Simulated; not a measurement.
Neutral bohrium inside a hard spherical wall (all orbitals vanish at R), configuration held at [Rn] 5f14 6d5 7s2 and not refilled when levels cross. Calculated with a radial shooting solver on a logarithmic mesh with Libxc functionals: scalar-relativistic Kohn-Sham, PBE, spin-polarised, spherical densities, finite nucleus; open shells are filled with parallel spins first (spin-orbit coupling, left out, can overturn this in heavy ions); Fermi nuclear charge, rms radius 5.97 fm (estimated from 0.836 A^(1/3) + 0.57 fm). Eigenvalues in eV for spin up, with the zero of energy where the potential of the charges vanishes at infinity; a dash marks a level that is unbound or too diffuse for the functional's potential to be trusted. A positive occupied level is held by the wall or, in an anion where self-interaction has pushed it up, behind a barrier. The pressure on the wall is -dE/dV.

| R (bohr) | E (hartree) | kinetic (hartree) | e(6p) | e(5f) | e(7s) | e(6d) | e(7p, empty) | e(7d, empty) | pressure (GPa) |
|---|---|---|---|---|---|---|---|---|---|
| free | -41479.9261 | 52902.815 | -44.257 | -35.999 | -8.004 | -5.297 | -1.401 | - | 0 |
| 20 | -41479.9261 | 52902.815 | -44.257 | -35.999 | -8.004 | -5.297 | -1.401 | - | < 0.0001 |
| 15 | -41479.9261 | 52902.815 | -44.257 | -35.999 | -8.004 | -5.297 | -1.397 | 1.311 | < 0.0001 |
| 10 | -41479.9259 | 52902.818 | -44.239 | -35.982 | -7.990 | -5.281 | -1.277 | 2.810 | 0.00632 |
| 8 | -41479.9232 | 52902.844 | -44.104 | -35.843 | -7.885 | -5.162 | -0.875 | 4.847 | 0.134 |
| 5 | -41479.7769 | 52903.768 | -41.356 | -32.926 | -5.320 | -2.684 | 4.475 | 18.284 | 19.1 |
| 3.5 | -41478.6245 | 52909.135 | -33.022 | -23.487 | 6.905 | 6.330 | 25.219 | 53.410 | 389 |
| 3 | -41476.9609 | 52916.333 | -26.197 | -15.536 | 20.991 | 15.122 | 47.031 | 84.700 | 1340 |
| 2 | -41457.1132 | 52996.391 | 21.471 | 32.317 | 141.71 | 81.483 | 207.18 | 282.96 | 32300 |
| 1.5 | -41391.4266 | 53234.950 | 140.54 | 119.58 | 422.52 | 238.80 | 541.15 | 658.15 | 280000 |

Run times: 10 timed runs behind this needed 0.34 to 0.42 s of wall time each (median 0.38 s), on one thread (processor not recorded).
